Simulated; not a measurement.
**Competing steps**

Reactants: CH₅ClSi ([CH3][SiH2][Cl]) + H₂O (brackets give SMILES or just the links). Saddle points were found for several chosen steps; others may exist. Gas-phase electronic energies, without zero-point energy, by CCSD(T) at an estimated basis limit (MP2 extrapolated from triple and quadruple zeta, plus CCSD(T) − MP2 in triple zeta); the program, def2-TZVPP and QZVPP, frozen cores, on PBE0-D4/def2-TZVP structures. Extrapolation: Hartree–Fock as exp(−7.88 √X), correlation as X^−2.97. No counterpoise correction.

Problem. Rank the steps by the energy of their saddle points, lowest first, and give each saddle's height above the lowest. (An estimate is asked for; the value comes from the calculation.)
A. four-centre ligand exchange, to CH₆OSi ([CH3][SiH2][OH]) + HCl (breaks or loosens Cl–Si, H–O; forms Cl–H, O–Si)
B. four-centre ligand exchange, to SiH₃ClO ([OH][SiH2][Cl]) + CH₄ (breaks or loosens C–Si, H–O; forms C–H, O–Si)

Solution. By the calculation: A (0.00 kcal/mol), B (25.36 kcal/mol). Heights count from the lowest.

The lowest of these saddles lies at 20.03 kcal/mol relative to the separated reactants.

Problem. Does the lowest of these saddles lead to the lowest end structure (the products still in contact)? (A judgement: the text doesn't fix the answer.)

Solution. By the calculation: No: the step over a higher saddle ends lower. Relative to the separated reactants, the ends lie at -2.94 (CH₆OSi ([CH3][SiH2][OH]) + HCl); -24.79 (SiH₃ClO ([OH][SiH2][Cl]) + CH₄) kcal/mol.

The T1 diagnostic stays at or below 0.011.

For scale, one of the runs: CCSD(T)/def2-TZVPP, 244 basis functions, launched by `dft run in.yaml --threads 4 --pin off --events-out ev --progress --plain --max-ram 9574MiB`. Time: 2.1 min of wall clock on 4 CPU threads of an Intel Xeon; the host was shared. Peak host memory: 4.7 GiB.
